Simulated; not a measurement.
Ionisation ladder of uranium, from U LXVII to U LXXXVIII. Each ion is in the ground configuration listed by NIST, and IE = E(next ion) - E(this ion). Method: scalar-relativistic Kohn-Sham, LDA (Slater exchange, VWN5 correlation), spin-polarised, spherical densities, finite nucleus; open shells are filled with parallel spins first (spin-orbit coupling, left out, can overturn this in heavy ions); Fermi nuclear charge, rms radius 5.8571 fm; computed with a radial shooting solver on a logarithmic mesh with Libxc functionals.

U LXVII: configuration [Ar] 3d8; E (hartree) -23748.6061; IE, Delta-SCF (eV) 7812.6; -e(HOMO) (eV) 7732.3; HOMO 3d down; <r> HOMO (bohr) 0.132; IE, NIST (eV) 7730; kind theory; error (eV) +82.6
U LXVIII: configuration [Ar] 3d7; E (hartree) -23461.4965; IE, Delta-SCF (eV) 7983.7; -e(HOMO) (eV) 7903.0; HOMO 3d down; <r> HOMO (bohr) 0.131; IE, NIST (eV) 7910; kind theory; error (eV) +73.7
U LXIX: configuration [Ar] 3d6; E (hartree) -23168.1017; IE, Delta-SCF (eV) 8155.2; -e(HOMO) (eV) 8074.3; HOMO 3d down; <r> HOMO (bohr) 0.131; IE, NIST (eV) 8090; kind theory; error (eV) +65.2
U LXX: configuration [Ar] 3d5; E (hartree) -22868.4031; IE, Delta-SCF (eV) 8374.6; -e(HOMO) (eV) 8291.0; HOMO 3d up; <r> HOMO (bohr) 0.130; IE, NIST (eV) 8260; kind theory; error (eV) +114.6
U LXXI: configuration [Ar] 3d4; E (hartree) -22560.6407; IE, Delta-SCF (eV) 8552.2; -e(HOMO) (eV) 8468.1; HOMO 3d up; <r> HOMO (bohr) 0.129; IE, NIST (eV) 8650; kind theory; error (eV) -97.8
U LXXII: configuration [Ar] 3d3; E (hartree) -22246.3544; IE, Delta-SCF (eV) 8730.6; -e(HOMO) (eV) 8646.0; HOMO 3d up; <r> HOMO (bohr) 0.128; IE, NIST (eV) 8830; kind theory; error (eV) -99.4
U LXXIII: configuration [Ar] 3d2; E (hartree) -21925.5120; IE, Delta-SCF (eV) 8909.7; -e(HOMO) (eV) 8824.8; HOMO 3d up; <r> HOMO (bohr) 0.127; IE, NIST (eV) 9030; kind theory; error (eV) -120.3
U LXXIV: configuration [Ar] 3d1; E (hartree) -21598.0873; IE, Delta-SCF (eV) 9089.2; -e(HOMO) (eV) 9004.2; HOMO 3d up; <r> HOMO (bohr) 0.127; IE, NIST (eV) 9210; kind theory; error (eV) -120.8
U LXXV: configuration [Ar]; E (hartree) -21264.0636; IE, Delta-SCF (eV) 9991.0; -e(HOMO) (eV) 9918.3; HOMO 3p; <r> HOMO (bohr) 0.141; IE, NIST (eV) 9720; kind theory; error (eV) +271.0
U LXXVI: configuration [Ne] 3s2 3p5; E (hartree) -20896.9009; IE, Delta-SCF (eV) 10150.2; -e(HOMO) (eV) 10077.8; HOMO 3p down; <r> HOMO (bohr) 0.141; IE, NIST (eV) 9870; kind theory; error (eV) +280.2
U LXXVII: configuration [Ne] 3s2 3p4; E (hartree) -20523.8873; IE, Delta-SCF (eV) 10307.0; -e(HOMO) (eV) 10235.8; HOMO 3p down; <r> HOMO (bohr) 0.140; IE, NIST (eV) 10040; kind theory; error (eV) +267.0
U LXXVIII: configuration [Ne] 3s2 3p3; E (hartree) -20145.1105; IE, Delta-SCF (eV) 10509.8; -e(HOMO) (eV) 10434.6; HOMO 3p up; <r> HOMO (bohr) 0.140; IE, NIST (eV) 10200; kind theory; error (eV) +309.8
U LXXIX: configuration [Ne] 3s2 3p2; E (hartree) -19758.8842; IE, Delta-SCF (eV) 10671.9; -e(HOMO) (eV) 10597.0; HOMO 3p up; <r> HOMO (bohr) 0.139; IE, NIST (eV) 11410; kind theory; error (eV) -738.1
U LXXX: configuration [Ne] 3s2 3p1; E (hartree) -19366.6997; IE, Delta-SCF (eV) 10831.5; -e(HOMO) (eV) 10757.8; HOMO 3p up; <r> HOMO (bohr) 0.139; IE, NIST (eV) 11600; kind theory; error (eV) -768.5
U LXXXI: configuration [Ne] 3s2; E (hartree) -18968.6489; IE, Delta-SCF (eV) 12025.0; -e(HOMO) (eV) 11956.6; HOMO 3s; <r> HOMO (bohr) 0.137; IE, NIST (eV) 11990; kind theory; error (eV) +35.0
U LXXXII: configuration [Ne] 3s1; E (hartree) -18526.7374; IE, Delta-SCF (eV) 12202.7; -e(HOMO) (eV) 12133.7; HOMO 3s up; <r> HOMO (bohr) 0.137; IE, NIST (eV) 12160; kind theory; error (eV) +42.7
U LXXXIII: configuration [Ne]; E (hartree) -18078.2973; IE, Delta-SCF (eV) 26288; -e(HOMO) (eV) 26087; HOMO 2p; <r> HOMO (bohr) 0.0524; IE, NIST (eV) 25260; kind theory; error (eV) +1028.2
U LXXXIV: configuration [He] 2s2 2p5; E (hartree) -17112.2247; IE, Delta-SCF (eV) 26718; -e(HOMO) (eV) 26519; HOMO 2p down; <r> HOMO (bohr) 0.0522; IE, NIST (eV) 25680; kind theory; error (eV) +1038.2
U LXXXV: configuration [He] 2s2 2p4; E (hartree) -16130.3473; IE, Delta-SCF (eV) 27140; -e(HOMO) (eV) 26945; HOMO 2p down; <r> HOMO (bohr) 0.0520; IE, NIST (eV) 26150; kind theory; error (eV) +989.9
U LXXXVI: configuration [He] 2s2 2p3; E (hartree) -15132.9741; IE, Delta-SCF (eV) 27708; -e(HOMO) (eV) 27499; HOMO 2p up; <r> HOMO (bohr) 0.0516; IE, NIST (eV) 26590; kind theory; error (eV) +1118.0
U LXXXVII: configuration [He] 2s2 2p2; E (hartree) -14114.7231; IE, Delta-SCF (eV) 28149; -e(HOMO) (eV) 27940; HOMO 2p up; <r> HOMO (bohr) 0.0514; IE, NIST (eV) 31060; kind theory; error (eV) -2911.4
U LXXXVIII: configuration [He] 2s2 2p1; E (hartree) -13080.2823; IE, Delta-SCF (eV) 28580; -e(HOMO) (eV) 28377; HOMO 2p up; <r> HOMO (bohr) 0.0511; IE, NIST (eV) 31640; kind theory; error (eV) -3059.6

Reference values: NIST Atomic Spectra Database (exp. = measured, semi-emp. = semi-empirical, theory = theoretical value adopted there). The ionisation energy per charge of the ion left behind rises most, in proportion, at U LXXXIII ([Ne]), from 148.81 to 316.72 eV. Open shells are spherical and high-spin; term and fine-structure splittings are not resolved. Spin-orbit splitting is averaged out at the scalar-relativistic level.

Time and hardware: 23 timed runs behind this took 0.04 to 0.14 s of wall time each (median 0.11 s), on one thread (processor not recorded).
